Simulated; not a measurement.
Au2+, 77 electrons, occupied as [Kr] 4d10 4f14 5s1.5 5p6 5d9.5 (fractional occupations, a model configuration).

Calculated with a radial shooting solver on a logarithmic mesh with Libxc functionals: Dirac Kohn-Sham, LDA (Slater exchange, Perdew-Wang correlation), spin-unpolarised, spherical densities, point nucleus; open shells fill j = l - 1/2 first.

Energy parts (hartree):
| part | energy |
|---|---|
| total | -19034.5091 |
| kinetic | 21869.8188 |
| electron-nucleus | -47896.0188 |
| Hartree | 7345.7374 |
| exchange-correlation | -354.0465 |

Orbitals (lengths in bohr, moments of r in powers of bohr):
orbital  occ.  eigenvalue (hartree)       <r^4>      <r>
1s1/2       2             -2962.596   4.253e-07  0.01687
2s1/2       2             -523.0718  0.00006196  0.07048
2p1/2       2             -501.7240  0.00003681  0.05800
2p3/2       4             -434.3261  0.00005703  0.06655
3s1/2       2             -124.1033    0.002256   0.1834
3p1/2       2             -114.4957    0.001967   0.1737
3p3/2       4             -99.62628    0.002715   0.1894
3d3/2       4             -83.64120    0.001801   0.1649
3d5/2       6             -80.44335    0.001984   0.1697
4s1/2       2             -27.59815     0.05077   0.4071
4p1/2       2             -23.50350     0.05418   0.4095
4p3/2       4             -19.92807     0.07429   0.4437
4d3/2       4             -13.22072     0.08880   0.4520
4d5/2       6             -12.55477     0.09772   0.4633
5s1/2     1.5              -4.83233       1.330   0.9234
4f5/2       6              -3.94129      0.1796   0.4944
4f7/2       8              -3.80080      0.1903   0.5014
5p1/2       2              -3.49234       1.891   0.9963
5p3/2       4              -2.86934       2.767    1.093
5d3/2       4              -1.07588       10.66    1.453
5d5/2     5.5              -1.01095       12.39    1.506
6s1/2       0              -0.85593       61.81    2.401
6p1/2       0              -0.59254       126.8    2.852
6p3/2       0              -0.53011       176.9    3.109

The highest occupied level is 5d5/2 at -27.509 eV. The density falls to 0.001 e/bohr^3 at r = 3.50 bohr.

Time and hardware: the calculation behind this took 0.26 s (wall time) on one thread (processor not recorded).
